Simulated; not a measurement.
Rg, 111 electrons, occupied as [Rn] 5f14 6d10 7s1 (a chosen configuration; the ground configuration is not known). All-electron calculation, non-relativistic Kohn-Sham, r2SCAN, spin-polarised, spherical densities, point nucleus; open shells are filled with parallel spins first (spin-orbit coupling, left out, can overturn this in heavy ions); meta-GGA in the generalised Kohn-Sham scheme; relativity is left out, which matters for an element this heavy. Program: a radial shooting solver on a logarithmic mesh with Libxc functionals.

Unscreened Slater integrals over Kohn-Sham orbitals (hartree). They are taken over the spin-up orbitals.

\begin{tabular}{lr}
integral & value \\ \hline
F0(7s,7s) & 0.24760 \\
F0(7s,6d) & 0.30373 \\
G2(7s,6d) & 0.050334 \\
F0(7s,6p) & 0.31389 \\
G1(7s,6p) & 0.015006 \\
F0(7s,6s) & 0.31588 \\
G0(7s,6s) & 0.0092863 \\
F0(6d,6d) & 0.50964 \\
F2(6d,6d) & 0.26655 \\
F4(6d,6d) & 0.17714 \\
F0(6d,6p) & 0.57898 \\
F2(6d,6p) & 0.29287 \\
G1(6d,6p) & 0.35246 \\
G3(6d,6p) & 0.22019 \\
F0(6d,6s) & 0.59462 \\
G2(6d,6s) & 0.25087 \\
F0(6p,6p) & 0.68917 \\
F2(6p,6p) & 0.37821 \\
F0(6p,6s) & 0.71773 \\
G1(6p,6s) & 0.49951 \\
F0(6s,6s) & 0.75109 \\
\end{tabular}

Run time: the run behind this took 0.31 s on one thread (processor not recorded).
